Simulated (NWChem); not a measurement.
Species: BNH4Cl2; SMILES of its parts ClBCl.N

```xyz
8

B     -0.2193     0.5423     0.0000
H     -0.3922     1.7414     0.0000
Cl     0.5668    -0.0728    -1.5448
Cl     0.5668    -0.0728     1.5448
N     -1.6835    -0.1495     0.0000
H     -1.5763    -1.1677     0.0000
H     -2.2104     0.1180    -0.8344
H     -2.2104     0.1180     0.8344
```
Atoms are numbered in this order, from 1.

Results from NWChem. Pople sets run with spherical d functions. The geometry was optimised at PBE0/def2-SVP. Total energies compare along this basis series because the functional is fixed.

```tsv
level	basis functions	energy (Ha)	highest occupied level (eV)	orbital gap (eV)	dipole (D)
PBE/STO-3G	32	-990.9354	___	___	___
PBE/3-21G	52	-997.1360	-6.38	6.48	7.17
PBE/6-31G*	72	-1001.9779	-6.33	6.13	6.53
PBE/6-31+G*	88	-1001.9872	-6.59	5.03	6.34
PBE/6-311G**	112	-1002.0765	-6.62	5.63	6.49
PBE/6-311++G**	132	-1002.0796	-6.62	4.99	6.23
```

Fill in the missing entries.


- PBE/STO-3G, highest occupied level (eV): -4.01
- PBE/STO-3G, orbital gap (eV): 9.21
- PBE/STO-3G, dipole (D): 7.43
